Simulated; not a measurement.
Values are calculated unless marked as measured or tabulated.
Neutral californium, configuration [Rn] 5f10 7s2.

Code: a radial shooting solver on a logarithmic mesh with Libxc functionals. Model: Dirac Kohn-Sham, LDA (Slater exchange, Perdew-Wang correlation), spin-unpolarised, spherical densities, finite nucleus; open shells fill j = l - 1/2 first; Fermi nuclear charge, rms radius 5.84 fm (estimated from 0.836 A^(1/3) + 0.57 fm).

Energy parts (hartree):
part                       energy
total                 -33059.5605
kinetic                41945.2913
electron-nucleus      -86711.7787
Hartree                12229.9952
exchange-correlation    -523.0683

Orbitals (lengths in bohr, moments of r in powers of bohr; <r^-3> diverges for s and p1/2):
orbital,occ.,eigenvalue (hartree),<r^-3>
1s1/2,2,-4961.510,-
2s1/2,2,-949.6550,-
2p1/2,2,-919.3261,-
2p3/2,4,-726.0126,44540
3s1/2,2,-244.4423,-
3p1/2,2,-230.2497,-
3p3/2,4,-184.9795,11360
3d3/2,4,-162.4004,2036
3d5/2,6,-153.5604,1506
4s1/2,2,-64.43721,-
4p1/2,2,-57.85290,-
4p3/2,4,-45.66873,3103
4d3/2,4,-35.18402,529.7
4d5/2,6,-32.99640,380.2
4f5/2,6,-19.16856,97.60
4f7/2,8,-18.56888,90.53
5s1/2,2,-14.66621,-
5p1/2,2,-11.97028,-
5p3/2,4,-8.85449,788.7
5d3/2,4,-4.89266,114.4
5d5/2,6,-4.43008,80.50
5f5/2,6,-0.17846,10.22
5f7/2,4,-0.11938,9.049
6s1/2,2,-2.05446,-
6p1/2,2,-1.26140,-
6p3/2,4,-0.78589,110.5
7s1/2,2,-0.15338,-

The highest occupied level is 5f7/2 at -3.249 eV. The density falls to 0.001 e/bohr^3 at r = 5.06 bohr. Summed over all electrons, <r^2> = 90.34 bohr^2, which gives a Langevin (diamagnetic) susceptibility term of -71.5 x 10^-6 cm^3/mol.

Run time: the calculation behind this took 0.28 s of wall time on one thread (processor not recorded).
